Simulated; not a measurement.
Problem. The mean radii <r> (bohr) of the occupied orbitals of an atom or ion are listed with their occupations. All-electron calculation, Dirac Kohn-Sham, B86b exchange with PBE correlation, spin-unpolarised, spherical densities, finite nucleus; Fermi nuclear charge, rms radius of each element as measured or else 0.836 A^(1/3) + 0.57 fm. Program: a radial shooting solver on a logarithmic mesh with Libxc functionals.

| orbital | occ. | <r> |
|---|---|---|
| 1s1/2 | 2 | 0.01162 |
| 2s1/2 | 2 | 0.04784 |
| 2p1/2 | 2 | 0.03804 |
| 2p3/2 | 4 | 0.04974 |
| 3s1/2 | 2 | 0.1253 |
| 3p1/2 | 2 | 0.1168 |
| 3p3/2 | 4 | 0.1377 |
| 3d3/2 | 4 | 0.1180 |
| 3d5/2 | 6 | 0.1240 |
| 4s1/2 | 2 | 0.2699 |
| 4p1/2 | 2 | 0.2664 |
| 4p3/2 | 4 | 0.3057 |
| 4d3/2 | 4 | 0.2988 |
| 4d5/2 | 6 | 0.3099 |
| 4f5/2 | 6 | 0.2915 |
| 4f7/2 | 8 | 0.2967 |
| 5s1/2 | 2 | 0.5432 |
| 5p1/2 | 2 | 0.5569 |
| 5p3/2 | 4 | 0.6343 |
| 5d3/2 | 4 | 0.6798 |
| 5d5/2 | 6 | 0.7032 |
| 6s1/2 | 2 | 1.067 |
| 5f5/2 | 6 | 0.8255 |
| 5f7/2 | 1 | 0.8381 |
| 6d3/2 | 2 | 1.419 |

Name the element and its charge. Open shells, if any, fill j = l - 1/2 first.

Solution. Z = 102, nobelium, charge +13: No13+ in [Hg] 5f7 6d2. The 1s radius gives Z: for a bare nucleus <r> = (2 gamma + 1)/(2Z) with gamma = sqrt(1 - (Z/c)^2), 0.01145 bohr for Z = 102, and screening makes it slightly larger (0.01162 here). The occupations add up to 89, and the charge is Z minus that.

Run time: the calculation behind this took 0.27 s of wall time on one thread (processor not recorded).
